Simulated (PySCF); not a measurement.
Al(H)2(OH)(OMe2) (C2H9AlO2), SMILES COC.[OH][AlH2] (of its parts, which are bonded in the computed structure), neutral, multiplicity 1.

The structure is a stationary point at PBE0-D3(BJ)/def2-SVP. The structure was generated by enumeration; whether it is a known compound was not checked.

Method: PBE0-D3(BJ)/def2-SVP run with PySCF.

Frequencies are harmonic and unscaled.

```csv
mode,ν (cm⁻¹),IR (km/mol),moving atoms (share of kinetic energy)
1,47,2.8,"H 31 %, C 29 %, O 24 %, Al 16 %"
2,73,1.9,"H 47 %, O 44 %"
3,170,38.5,"O 63 %, H 18 %, C 15 %"
4,200,2.5,H 86 %
5,213,20.6,"H 49 %, C 28 %, O 15 %"
6,254,2.9,"H 80 %, O 11 %"
7,293,42.3,"H 73 %, O 14 %, C 9 %"
8,309,13.1,"Al 44 %, C 29 %, H 19 %, O 9 %"
9,469,58.4,"H 60 %, O 18 %, C 15 %"
10,478,26.4,"H 68 %, O 16 %, C 12 %"
11,525,81.2,"H 83 %, Al 10 %"
12,654,219.8,"H 76 %, O 15 %, Al 9 %"
13,726,326.4,"H 76 %, O 16 %"
14,768,158.6,"H 68 %, O 22 %, Al 9 %"
15,825,216.4,"H 48 %, Al 31 %, O 21 %"
16,969,62.6,"C 52 %, O 25 %, H 23 %"
17,1129,42.1,"H 61 %, C 29 %, O 10 %"
18,1163,0.9,"H 81 %, C 18 %"
19,1200,6.6,"H 73 %, C 18 %, O 10 %"
20,1218,117.1,"O 44 %, C 34 %, H 22 %"
21,1286,4.5,"H 56 %, C 25 %, O 19 %"
22,1434,9.0,H 90 %
23,1457,2.0,H 92 %
24,1461,8.7,H 96 %
25,1467,17.5,H 94 %
26,1484,14.1,H 96 %
27,1494,6.6,H 92 %
28,1859,303.2,H 96 %
29,1899,180.3,H 97 %
30,3043,27.0,H 97 %
31,3049,41.7,H 97 %
32,3143,35.7,"H 90 %, C 10 %"
33,3148,0.2,"H 90 %, C 10 %"
34,3188,0.8,"H 90 %, C 10 %"
35,3202,5.7,"H 90 %, C 10 %"
36,3982,73.6,H 94 %
```
